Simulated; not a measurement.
Relaxation of AlH5 (start shape: pentagonal planar). Method: frozen-core CCSD(T)/def2-TZVP, restricted as run.

Input:
```yaml
crystal:
  periodic: [false, false, false]
  atoms:
    - { symbol: Al, position_ang: [0.0, 0.0, 0.0] }
    - { symbol: H, position_ang: [1.5608, 0.0, 0.0] }
    - { symbol: H, position_ang: [0.4823, 1.4844, 0.0] }
    - { symbol: H, position_ang: [-1.2627, 0.9174, 0.0] }
    - { symbol: H, position_ang: [-1.2627, -0.9174, 0.0] }
    - { symbol: H, position_ang: [0.4823, -1.4844, 0.0] }
basis:
  gaussian: { orbitals: def2-TZVP }
correlation:
  method: ccsd_t
scf:
  omitted_lower_state_checks: [cluster_reference, increment]
magnetization:
  spin_polarized: false
relax:
  f_tol: 0.004
  max_steps: 150
  escape_saddle: false
```

Output:

```
[...]
the calculation of the forces begins
WARN: the results are in doubt because the forces depend on a large response of the orbitals (multiplier 0.189) and may be wrong
relax step  78: F+E_penalty+E_count = -6657.16369608 eV  Δ(F+E_penalty+E_count) = +5.071e0 eV  max|allowed force component| = 2.169e0 eV/Å  Δτ_max = 0.0000 Å  (25 SCF iters, rejected (line search))
these checks for a lower state are left out or cut short: starts, cluster_reference, orbital_swaps, neighbouring_geometries, increment
integrals: 0.03 GiB planned
523 factors; integrals over basis functions are off by at most 2.1e-3 eV
mean field: 0.09 GiB planned
mean field evaluation 832: about -6651.9512 eV, gradient 4.4e-4 eV
mean field -6651.95115260 eV, -244.4546960036 hartree, gradient 1.7e-6 eV, S^2 0.000000; 0 other end points of the search recorded, 0 dependent functions left out; unrestricted orbitals would lower it
5 core orbitals not correlated
reference -6651.95115260 eV, -244.4546960036 hartree; 4, 4 occupied and 58, 58 virtual orbitals, 523 factors
densities: 0.16 GiB planned
second order -4.19632185 eV of doubles, -0.00000000 eV of singles
coupled cluster: 0.13 GiB planned
cycle   1  -4.83972565 eV  change   -6.4e-1 eV  update   2.3e-1  0.05 s
cycle   2  -5.21157301 eV  change   -3.7e-1 eV  update   1.6e-1  0.04 s
cycle   3  -5.39700505 eV  change   -1.9e-1 eV  update   1.6e-1  0.04 s
cycle   4  -5.36314586 eV  change    3.4e-2 eV  update   1.6e-1  0.04 s
cycle   5  -4.30874195 eV  change     1.1e0 eV  update   1.5e-1  0.04 s
cycle   6  -4.43387464 eV  change   -1.3e-1 eV  update   6.7e-1  0.04 s
cycle   7  -4.30188404 eV  change    1.3e-1 eV  update   5.5e-1  0.04 s
cycle   8  -4.89438761 eV  change   -5.9e-1 eV  update   6.8e-1  0.04 s
cycle   9  -4.88352205 eV  change    1.1e-2 eV  update   6.5e-2  0.04 s
cycle  10  -4.88621702 eV  change   -2.7e-3 eV  update   6.3e-2  0.04 s
cycle  11  -4.88659121 eV  change   -3.7e-4 eV  update   4.2e-2  0.04 s
cycle  12  -4.92191684 eV  change   -3.5e-2 eV  update   3.7e-2  0.04 s
cycle  13  -4.92458440 eV  change   -2.7e-3 eV  update   6.0e-3  0.04 s
cycle  14  -4.92752826 eV  change   -2.9e-3 eV  update   2.9e-3  0.04 s
cycle  15  -4.92781589 eV  change   -2.9e-4 eV  update   4.0e-4  0.04 s
cycle  16  -4.92803794 eV  change   -2.2e-4 eV  update   2.4e-4  0.04 s
cycle  17  -4.92807908 eV  change   -4.1e-5 eV  update   6.2e-5  0.04 s
cycle  18  -4.92806044 eV  change    1.9e-5 eV  update   3.5e-5  0.04 s
cycle  19  -4.92804942 eV  change    1.1e-5 eV  update   1.3e-5  0.04 s
cycle  20  -4.92804800 eV  change    1.4e-6 eV  update   8.0e-6  0.05 s
cycle  21  -4.92804900 eV  change   -1.0e-6 eV  update   3.7e-6  0.05 s
cycle  22  -4.92804887 eV  change    1.3e-7 eV  update   1.5e-6  0.05 s
cycle  23  -4.92804908 eV  change   -2.0e-7 eV  update   7.7e-7  0.05 s
perturbative tasks: 0 of 480
perturbative tasks: 32 of 480
perturbative tasks: 64 of 480
perturbative tasks: 96 of 480
perturbative tasks: 128 of 480
perturbative tasks: 160 of 480
perturbative tasks: 192 of 480
perturbative tasks: 224 of 480
perturbative tasks: 256 of 480
perturbative tasks: 288 of 480
perturbative tasks: 320 of 480
perturbative tasks: 352 of 480
perturbative tasks: 384 of 480
perturbative tasks: 416 of 480
perturbative tasks: 448 of 480
perturbative correction -0.28446641 eV, -0.0104539476 hartree
the calculation of the forces begins
WARN: the results are in doubt because the forces depend on a large response of the orbitals (multiplier 0.189) and may be wrong
relax step  79: F+E_penalty+E_count = -6657.16366808 eV  Δ(F+E_penalty+E_count) = +5.071e0 eV  max|allowed force component| = 2.168e0 eV/Å  Δτ_max = 0.0000 Å  (25 SCF iters, rejected (line search))
Unfinished report: …
this run last wrote the structure of step 57 to last_step.txt
Error: geometry relaxation stalled after 79 steps at max|allowed force component| = 9.74e1 eV/Å: a line search along the steepest descent rejected every trial down to a displacement of 9.8e-6 Å, where the energy changed by +5.07e0 eV against the -1.73e-3 eV the forces predict — the energy disagrees with the forces at that scale, which further steps cannot mend; in a Gaussian basis set `accuracy: high`, else tighten `scf.convergence` (under a hybrid functional on plane waves `scf.exx.energy_threshold` too), narrow the smearing (`scf.occupations.width`), refine the k-mesh (`kpoints`) and, where the input allows it, the basis (`basis.ecutwfc`)
```

The run did not converge; its last values are not results. Cause: geometry relaxation stalled after 79 steps at max|allowed force component| = 9.74e1 eV/Å: a line search along the steepest descent rejected every trial down to a displacement of 9.8e-6 Å, where the energy changed by +5.07e0 eV against the -1.73e-3 eV the ….
